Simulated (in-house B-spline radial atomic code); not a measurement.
Successive ionisation energies of francium; each step leads to the configuration of the next row (after the last: [He] 2s2 2p4). Dirac energy differences include first-order Breit, QED and recoil terms. NIST's values go from ground level to ground level; the uncertainty of those that are theory runs from under 0.1 % in few-electron ions to several per cent in heavy many-electron ones. Computed with a radial B-spline atomic code at the basis-set limit: Dirac-Hartree-Fock, average of the configuration, finite nuclei.

```json
{"ion": "Fr61+", "configuration": "[Ar] 3d8", "ionisation energy (eV)": "6745.6", "tabulated value (eV)": "6678", "tabulated kind": "tabulated theory", "computed minus tabulated (eV)": "68", "highest orbital": "3d5/2", "largest mean radius (bohr)": "0.16116"}
{"ion": "Fr62+", "configuration": "[Ar] 3d7", "ionisation energy (eV)": "6909.1", "tabulated value (eV)": "6849", "tabulated kind": "tabulated theory", "computed minus tabulated (eV)": "60", "highest orbital": "3d5/2", "largest mean radius (bohr)": "0.16037"}
{"ion": "Fr63+", "configuration": "[Ar] 3d6", "ionisation energy (eV)": "7074.2", "tabulated value (eV)": "7013", "tabulated kind": "tabulated theory", "computed minus tabulated (eV)": "61", "highest orbital": "3d5/2", "largest mean radius (bohr)": "0.1596"}
{"ion": "Fr64+", "configuration": "[Ar] 3d5", "ionisation energy (eV)": "7240.8", "tabulated value (eV)": "7172", "tabulated kind": "tabulated theory", "computed minus tabulated (eV)": "69", "highest orbital": "3d5/2", "largest mean radius (bohr)": "0.15882"}
{"ion": "Fr65+", "configuration": "[Ar] 3d4", "ionisation energy (eV)": "7409.1", "tabulated value (eV)": "7500", "tabulated kind": "tabulated theory", "computed minus tabulated (eV)": "-91", "highest orbital": "3d5/2", "largest mean radius (bohr)": "0.15806"}
{"ion": "Fr66+", "configuration": "[Ar] 3d3", "ionisation energy (eV)": "7578.9", "tabulated value (eV)": "7670", "tabulated kind": "tabulated theory", "computed minus tabulated (eV)": "-91", "highest orbital": "3d5/2", "largest mean radius (bohr)": "0.15729"}
{"ion": "Fr67+", "configuration": "[Ar] 3d2", "ionisation energy (eV)": "7750.3", "tabulated value (eV)": "7850", "tabulated kind": "tabulated theory", "computed minus tabulated (eV)": "-100", "highest orbital": "3d5/2", "largest mean radius (bohr)": "0.15654"}
{"ion": "Fr68+", "configuration": "[Ar] 3d1", "ionisation energy (eV)": "?", "tabulated value (eV)": "?", "tabulated kind": "tabulated theory", "computed minus tabulated (eV)": "?", "highest orbital": "?", "largest mean radius (bohr)": "?"}
{"ion": "Fr69+", "configuration": "[Ne] 3s2 3p6", "ionisation energy (eV)": "8752.1", "tabulated value (eV)": "8500", "tabulated kind": "tabulated theory", "computed minus tabulated (eV)": "252", "highest orbital": "3p3/2", "largest mean radius (bohr)": "0.15504"}
{"ion": "Fr70+", "configuration": "[Ne] 3s2 3p5", "ionisation energy (eV)": "8906.9", "tabulated value (eV)": "8640", "tabulated kind": "tabulated theory", "computed minus tabulated (eV)": "267", "highest orbital": "3p3/2", "largest mean radius (bohr)": "0.15431"}
{"ion": "Fr71+", "configuration": "[Ne] 3s2 3p4", "ionisation energy (eV)": "9062.8", "tabulated value (eV)": "8800", "tabulated kind": "tabulated theory", "computed minus tabulated (eV)": "263", "highest orbital": "3p3/2", "largest mean radius (bohr)": "0.15365"}
{"ion": "Fr72+", "configuration": "[Ne] 3s2 3p3", "ionisation energy (eV)": "?", "tabulated value (eV)": "?", "tabulated kind": "tabulated theory", "computed minus tabulated (eV)": "?", "highest orbital": "?", "largest mean radius (bohr)": "?"}
{"ion": "Fr73+", "configuration": "[Ne] 3s2 3p2", "ionisation energy (eV)": "9377.5", "tabulated value (eV)": "9890", "tabulated kind": "tabulated theory", "computed minus tabulated (eV)": "-512", "highest orbital": "3p3/2", "largest mean radius (bohr)": "0.15233"}
{"ion": "Fr74+", "configuration": "[Ne] 3s2 3p1", "ionisation energy (eV)": "9536.4", "tabulated value (eV)": "10070", "tabulated kind": "tabulated theory", "computed minus tabulated (eV)": "-534", "highest orbital": "3p3/2", "largest mean radius (bohr)": "0.15168"}
{"ion": "Fr75+", "configuration": "[Ne] 3s2", "ionisation energy (eV)": "?", "tabulated value (eV)": "?", "tabulated kind": "tabulated theory", "computed minus tabulated (eV)": "?", "highest orbital": "?", "largest mean radius (bohr)": "?"}
{"ion": "Fr76+", "configuration": "[Ne] 3s1", "ionisation energy (eV)": "10584.1", "tabulated value (eV)": "10590", "tabulated kind": "tabulated theory", "computed minus tabulated (eV)": "-6", "highest orbital": "3s1/2", "largest mean radius (bohr)": "0.14712"}
{"ion": "Fr77+", "configuration": "[He] 2s2 2p6", "ionisation energy (eV)": "23323.6", "tabulated value (eV)": "22330", "tabulated kind": "tabulated theory", "computed minus tabulated (eV)": "994", "highest orbital": "2p3/2", "largest mean radius (bohr)": "0.060545"}
{"ion": "Fr78+", "configuration": "[He] 2s2 2p5", "ionisation energy (eV)": "23753.1", "tabulated value (eV)": "22730", "tabulated kind": "tabulated theory", "computed minus tabulated (eV)": "1023", "highest orbital": "2p3/2", "largest mean radius (bohr)": "0.060316"}
```

**Question.** Fill in the row of Fr68+.

**Answer.** ionisation energy (eV): 7923.3; tabulated value (eV): 8020; computed minus tabulated (eV): -97; highest orbital: 3d5/2; largest mean radius (bohr): 0.15578.

**Question.** Fill in the row of Fr72+.

**Answer.** ionisation energy (eV): 9219.7; tabulated value (eV): 8950; computed minus tabulated (eV): 270; highest orbital: 3p3/2; largest mean radius (bohr): 0.15299.

**Question.** Fill in the row of Fr75+.

**Answer.** ionisation energy (eV): 10418.3; tabulated value (eV): 10420; computed minus tabulated (eV): -2; highest orbital: 3s1/2; largest mean radius (bohr): 0.14766.

**Question.** Where is the largest jump?

**Answer.** From Fr76+ to Fr77+, by a factor of 2.20 (10584 to 23324 eV); the highest orbital goes from 3s1/2 to 2p3/2.

Where a p, d or f electron is removed, the computed value is a mean over both j, so it misses the tabulated one by a part of the spin-orbit splitting; averaging over terms and missing correlation add to the gap, relatively most at low charge.

Timing: 19 timed runs behind this took 0.16 to 0.83 s of wall time each (median 0.43 s), on one thread (processor not recorded).
